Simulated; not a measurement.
**Molecular dynamics of CH₅GaO₂**

Input file:

```yaml
crystal:
  periodic: [false, false, false]
  atoms:
    - { symbol: C, position_ang: [-0.144373, 1.461995, -0.501099] }
    - { symbol: O, position_ang: [0.299884, 0.225209, -1.009964] }
    - { symbol: Ga, position_ang: [0.332276, -1.323032, -0.130322] }
    - { symbol: O, position_ang: [-0.278952, -1.199382, 1.550849] }
    - { symbol: H, position_ang: [0.688611, 2.189474, -0.482867] }
    - { symbol: H, position_ang: [-0.554437, 1.391872, 0.522964] }
    - { symbol: H, position_ang: [-0.932518, 1.878473, -1.155347] }
    - { symbol: H, position_ang: [0.854314, -2.598117, -0.842414] }
    - { symbol: H, position_ang: [-0.264794, -2.026483, 2.0482] }
basis:
  gaussian: { orbitals: def2-SVP }
hamiltonian:
  xc: b3lyp
md:
  timestep: 2.5
  n_steps: 40
  ensemble: nvt_langevin
  temperature: 500.0
  initial_velocities: maxwell_boltzmann
  seed: 268005
  friction: 0.02
```

Run as:

```bash
$ dft run input.yaml --threads 2 --pin off --max-ram 3072MiB --backend cpu --events-out ev --progress --plain --runs-dir out
```

It starts from a relaxed structure.

Output, in part (step lines, the closing report, with atoms numbered from 0):

```
md step     0: t =     0.00 fs  T =   444.4 K  F+E_penalty+E_count = -57582.22893997 eV  E_kin = 0.517040 eV  (26 SCF iters)
md step     1: t =     2.50 fs  T =   316.1 K  F+E_penalty+E_count = -57582.00780647 eV  E_kin = 0.367732 eV  (29 SCF iters)
md step     2: t =     5.00 fs  T =   298.8 K  F+E_penalty+E_count = -57582.08171901 eV  E_kin = 0.347565 eV  (30 SCF iters)
md step     3: t =     7.50 fs  T =   249.9 K  F+E_penalty+E_count = -57581.91630163 eV  E_kin = 0.290705 eV  (29 SCF iters)
md step     4: t =    10.00 fs  T =   238.5 K  F+E_penalty+E_count = -57582.00861941 eV  E_kin = 0.277487 eV  (27 SCF iters)
md step     5: t =    12.50 fs  T =   245.8 K  F+E_penalty+E_count = -57581.92840239 eV  E_kin = 0.286005 eV  (27 SCF iters)
md step     6: t =    15.00 fs  T =   356.8 K  F+E_penalty+E_count = -57582.05839423 eV  E_kin = 0.415130 eV  (27 SCF iters)
md step     7: t =    17.50 fs  T =   357.3 K  F+E_penalty+E_count = -57581.99851806 eV  E_kin = 0.415633 eV  (29 SCF iters)
md step     8: t =    20.00 fs  T =   272.3 K  F+E_penalty+E_count = -57581.98022381 eV  E_kin = 0.316765 eV  (27 SCF iters)
md step     9: t =    22.50 fs  T =   195.3 K  F+E_penalty+E_count = -57581.87781597 eV  E_kin = 0.227245 eV  (30 SCF iters)
md step    10: t =    25.00 fs  T =   298.6 K  F+E_penalty+E_count = -57581.98367121 eV  E_kin = 0.347326 eV  (27 SCF iters)
md step    11: t =    27.50 fs  T =   301.0 K  F+E_penalty+E_count = -57581.83894720 eV  E_kin = 0.350213 eV  (27 SCF iters)
md step    12: t =    30.00 fs  T =   297.6 K  F+E_penalty+E_count = -57581.73524289 eV  E_kin = 0.346217 eV  (30 SCF iters)
md step    13: t =    32.50 fs  T =   280.2 K  F+E_penalty+E_count = -57581.81175976 eV  E_kin = 0.325954 eV  (30 SCF iters)
md step    14: t =    35.00 fs  T =   410.0 K  F+E_penalty+E_count = -57581.43621590 eV  E_kin = 0.476989 eV  (30 SCF iters)
md step    15: t =    37.50 fs  T =   599.1 K  F+E_penalty+E_count = -57580.61374799 eV  E_kin = 0.696960 eV  (59 SCF iters)
md step    16: t =    40.00 fs  T =   462.9 K  F+E_penalty+E_count = -57580.50259631 eV  E_kin = 0.538503 eV  (31 SCF iters)
md step    17: t =    42.50 fs  T =  1110.0 K  F+E_penalty+E_count = -57581.97059261 eV  E_kin = 1.291320 eV  (27 SCF iters)
md step    18: t =    45.00 fs  T = 18521.2 K  F+E_penalty+E_count = -57575.47545279 eV  E_kin = 21.546448 eV  (33 SCF iters)
md step    19: t =    47.50 fs  T = 77835.8 K  F+E_penalty+E_count = -57574.47256550 eV  E_kin = 90.549501 eV  (64 SCF iters)
md step    20: t =    50.00 fs  T = 69187.9 K  F+E_penalty+E_count = -57574.13100261 eV  E_kin = 80.489042 eV  (51 SCF iters)
md step    21: t =    52.50 fs  T = 63161.2 K  F+E_penalty+E_count = -57573.90729150 eV  E_kin = 73.477962 eV  (50 SCF iters)
md step    22: t =    55.00 fs  T = 56790.7 K  F+E_penalty+E_count = -57573.78286137 eV  E_kin = 66.066931 eV  (47 SCF iters)
md step    23: t =    57.50 fs  T = 52698.7 K  F+E_penalty+E_count = -57573.78052858 eV  E_kin = 61.306490 eV  (41 SCF iters)
md step    24: t =    60.00 fs  T = 46836.5 K  F+E_penalty+E_count = -57573.69503864 eV  E_kin = 54.486766 eV  (41 SCF iters)
md step    25: t =    62.50 fs  T = 42149.9 K  F+E_penalty+E_count = -57573.43709663 eV  E_kin = 49.034690 eV  (40 SCF iters)
md step    26: t =    65.00 fs  T = 38287.7 K  F+E_penalty+E_count = -57573.07097895 eV  E_kin = 44.541653 eV  (40 SCF iters)
md step    27: t =    67.50 fs  T = 33803.9 K  F+E_penalty+E_count = -57572.77474489 eV  E_kin = 39.325415 eV  (41 SCF iters)
md step    28: t =    70.00 fs  T = 30775.3 K  F+E_penalty+E_count = -57572.56612481 eV  E_kin = 35.802172 eV  (40 SCF iters)
md step    29: t =    72.50 fs  T = 28384.2 K  F+E_penalty+E_count = -57572.52899555 eV  E_kin = 33.020532 eV  (40 SCF iters)
md step    30: t =    75.00 fs  T = 25910.3 K  F+E_penalty+E_count = -57572.54748813 eV  E_kin = 30.142521 eV  (56 SCF iters)
md step    31: t =    77.50 fs  T = 24485.5 K  F+E_penalty+E_count = -57572.53934802 eV  E_kin = 28.484935 eV  (41 SCF iters)
md step    32: t =    80.00 fs  T = 22647.7 K  F+E_penalty+E_count = -57572.66152854 eV  E_kin = 26.346976 eV  (40 SCF iters)
md step    33: t =    82.50 fs  T = 20899.6 K  F+E_penalty+E_count = -57572.89741644 eV  E_kin = 24.313382 eV  (40 SCF iters)
md step    34: t =    85.00 fs  T = 19161.1 K  F+E_penalty+E_count = -57573.19983177 eV  E_kin = 22.290848 eV  (40 SCF iters)
md step    35: t =    87.50 fs  T = 16992.9 K  F+E_penalty+E_count = -57573.42043359 eV  E_kin = 19.768478 eV  (40 SCF iters)
md step    36: t =    90.00 fs  T = 16036.1 K  F+E_penalty+E_count = -57573.50036747 eV  E_kin = 18.655383 eV  (39 SCF iters)
md step    37: t =    92.50 fs  T = 14559.6 K  F+E_penalty+E_count = -57573.54864947 eV  E_kin = 16.937789 eV  (40 SCF iters)
md step    38: t =    95.00 fs  T = 13460.9 K  F+E_penalty+E_count = -57573.44453136 eV  E_kin = 15.659575 eV  (40 SCF iters)
md step    39: t =    97.50 fs  T = 11799.4 K  F+E_penalty+E_count = -57573.41920360 eV  E_kin = 13.726768 eV  (39 SCF iters)
md step    40: t =   100.00 fs  T = 10457.5 K  F+E_penalty+E_count = -57573.41148371 eV  E_kin = 12.165595 eV  (61 SCF iters)
Total energy: -57573.41186880 eV, -2115.7838615183 hartree
Atom 0 at    -0.665995     1.347049    -1.061446 Å, force    -0.962115     1.424346     0.055213 eV/Å
Atom 1 at    -0.240729     0.099883    -1.214321 Å, force     0.654296    -3.108092    -0.488124 eV/Å
Atom 2 at     0.246345    -1.241280     0.053402 Å, force    -2.149406    -2.850167    -1.306223 eV/Å
Atom 3 at     0.938184     0.018810     0.803498 Å, force     2.412688     3.311365     2.399928 eV/Å
Atom 4 at     0.093074     2.011657    -0.710216 Å, force     1.181867     0.858849     0.408209 eV/Å
Atom 5 at    -1.492718     1.475490    -0.348535 Å, force    -0.540190    -0.004191    -0.148315 eV/Å
Atom 6 at    -0.879200     1.716559    -2.074169 Å, force    -0.609726     0.343281    -0.294706 eV/Å
Atom 7 at    -0.224517    -2.672201     0.411311 Å, force     0.012420     0.024121    -0.625612 eV/Å
Atom 8 at   -11.986573   -36.730681    28.064384 Å, force     0.000167     0.000489    -0.000370 eV/Å
Dipole moment:     0.138741     1.015342    -1.272855 e Å
```

All steps were run. The temperature shot up to 78000 K, far beyond the bath's, so the integration failed: the time step of 2.5 fs is too long for the fastest motions that this run met, and the later frames carry no physical meaning.

Parted: O4–H9 0.97 → 47.55 Å. It ends as CH4GaO2 + H. Pairs count as bonded within 1.25 times the sum of covalent radii (0.12 Å more for H–H).

Last frame:

```xyz
9
Properties=species:S:1:pos:R:3
C -0.666 1.347 -1.061
O -0.241 0.100 -1.214
Ga 0.246 -1.241 0.053
O 0.938 0.019 0.803
H 0.093 2.012 -0.710
H -1.493 1.476 -0.348
H -0.879 1.717 -2.074
H -0.225 -2.672 0.411
H -11.987 -36.731 28.064
```

The run took 2.9 min on 2 threads of Arm Neoverse N1 (shared host), peak memory 0.23 GiB.
